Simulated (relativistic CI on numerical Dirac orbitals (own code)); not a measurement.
**Sensitivity of the levels of Fm LXXXVI to α and to the nuclear radius**

These numbers are calculated, not measured: Dirac-Coulomb-Breit CI, KLI orbitals optimised for each configuration, derivatives by finite differences, unscaled Slater integrals, QED left out (own radial code, finite nucleus).

CI space (outside the closed core [Ne]): 3s2.3p3, 3s2.3p2.3d, 3s.3p4, 3s2.3p.3d2, 3p5, 3s.3p3.3d, 3p3.3d2, 3s.3p2.3d2. Levels of other configurations are missing.

With x = (α/α₀)² − 1 an excitation energy changes as ω = ω₀ + qx; K = 2q/ω₀ is the relative enhancement. Terms are leading LS components, so labels can repeat. The field-shift factor is F = δν/δ⟨r²⟩ for the transition from the lowest level.

Lowest level 3s2.3p3 2P°_3/2.

```csv
Level,ω₀ (cm⁻¹),q (cm⁻¹),K,F (GHz/fm²)
3s2.3p2.3d 2D_3/2,2776672,286400,0.206,272
3s2.3p2.3d 2D_5/2,5562962,3.047e+06,1.1,553
3s2.3p3 4S°_3/2,12719048,1.957e+07,3.08,-15800
3s2.3p3 2D°_5/2,12844353,1.954e+07,3.04,-15800
3s2.3p3 2P°_1/2,13035455,1.957e+07,3,-15800
3s.3p4 4P_5/2,15169061,2.046e+07,2.7,-96900
3s2.3p2.3d 4F_3/2,15370100,2.001e+07,2.6,-40200
3s2.3p2.3d 4F_5/2,15438723,1.982e+07,2.57,-18500
3s2.3p2.3d 4D_1/2,15462470,1.995e+07,2.58,-31700
3s.3p4 2S_1/2,15533787,2.024e+07,2.61,-65700
3s2.3p2.3d 2D_3/2,15546282,2.002e+07,2.58,-42000
3s2.3p2.3d 2G_7/2,15571480,1.977e+07,2.54,-15400
3s2.3p2.3d 2D_5/2,15981146,1.997e+07,2.5,-20500
3s2.3p2.3d 2P_1/2,16175677,2.016e+07,2.49,-38700
3s.3p4 2P_3/2,16256411,2.029e+07,2.5,-54400
3s.3p3.3d 4D°_5/2,17902340,2.078e+07,2.32,-102000
3s.3p3.3d 4D°_3/2,17921990,2.078e+07,2.32,-102000
3s.3p3.3d 4P°_1/2,17963075,2.082e+07,2.32,-104000
3s.3p3.3d 2F°_7/2,18043815,2.081e+07,2.31,-105000
3s2.3p2.3d 4D_7/2,18052820,2.256e+07,2.5,-15100
3s2.3p.3d2 4G°_5/2,18191204,2.027e+07,2.23,-41700
3s2.3p2.3d 2G_9/2,18196638,2.253e+07,2.48,-15100
3s.3p3.3d 2D°_3/2,18204211,2.067e+07,2.27,-85000
```

At this charge energies of transitions that change n are usually good to better than 1 %, and those within a shell (Δn = 0) to a few per cent.
